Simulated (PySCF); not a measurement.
Molecule: C₄H₅, net charge 0, doublet state. SMILES: CC1=[C]C1
Geometry: optimised at B3LYP-D3(BJ)/def2-TZVP (unnamed code).

Dispersion corrections to the total energy (kcal/mol) from the dftd3 and dftd4 libraries through PySCF: D3(BJ) without and D4 with the three-body term, each with the damping fitted for the functional named.

| functional | D3(BJ) | D4 |
|---|---|---|
| CAM-B3LYP | -2.46 | -2.59 |
| B2GP-PLYP | -1.88 | -1.29 |
| r2SCAN | -0.91 | (withheld) |
| BLYP | -7.06 | (withheld) |
| TPSS | -4.18 | -4.25 |
| B2PLYP | -2.57 | -2.18 |
| HF | (withheld) | -12.36 |

Q: Complete the blanks.

A: 
- r2SCAN, D4: -0.77
- BLYP, D4: -7.12
- HF, D3(BJ): -29.55
